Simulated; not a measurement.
## Match the barriers

Saddle point of CH$_{8}$NOSi, doublet (SiNH₅ ([NH2][SiH3]) + CH₃O ([CH3][O]) → SiNH₄ ([NH2][SiH2]) + CH₄O ([CH3][OH]); bonds formed: H1–O4; bonds broken: H1–Si2), PBE0-D4/def2-TZVP structure:

```xyz
12
angstrom
H -0.1323 0.1473 1.1262
Si 1.3286 0.4844 0.7343
N 1.7820 -0.0910 -0.8172
O -1.5475 -0.5277 1.0613
C -2.0023 -0.3098 -0.2184
H 2.2093 -0.1470 1.7513
H 1.4695 1.9650 0.7289
H 1.9077 -1.0756 -0.9858
H 1.4891 0.3907 -1.6512
H -2.9589 -0.8500 -0.2953
H -1.3420 -0.7337 -0.9896
H -2.2032 0.7474 -0.4444
```

Computed with an electronic-structure code (basis: def2-TZVPP, with def2-QZVPP for the basis limit); correlated methods freeze the cores; orbitals are unrestricted. B3LYP uses VWN-RPA correlation. Extrapolation: Hartree–Fock as exp(−7.88 √X), correlation as X^−2.97. Four methods, as single points on the PBE0-D4 structures, gave these electronic barriers from the start structure: 0.055, 0.190, 0.343, 0.740 eV.

Task: The methods were, in alphabetical order, B3LYP-D4, BLYP-D4, CCSD(T), HF. Which gave which? (Judge from chemistry; the calculation decides.)

Result: The calculation gives: BLYP-D4 0.055; B3LYP-D4 0.190; CCSD(T) 0.343; HF 0.740 eV. For comparison, CCSD(T) at an estimated basis limit (MP2 extrapolated from triple and quadruple zeta, plus CCSD(T) − MP2 in triple zeta) gives 0.315 eV.

No T1 diagnostic of these runs exceeds 0.021. ⟨S²⟩ of the unrestricted Hartree–Fock references: 0.76 to 0.77 (a pure state has 0.75).

Radical steps of this kind take place in plasma deposition and etching.

Labels in which every atom is bracketed show which atoms are joined, not bond orders.

For scale, one of the runs: CCSD(T)/def2-TZVPP, 247 basis functions, launched by `dft run in.yaml --threads 8 --pin off --events-out ev --progress --plain --max-ram 19148MiB`. The run took 3.5 min on 8 CPU threads of an AMD EPYC 7B13 (shared host), with 14 GiB of host memory at its peak.
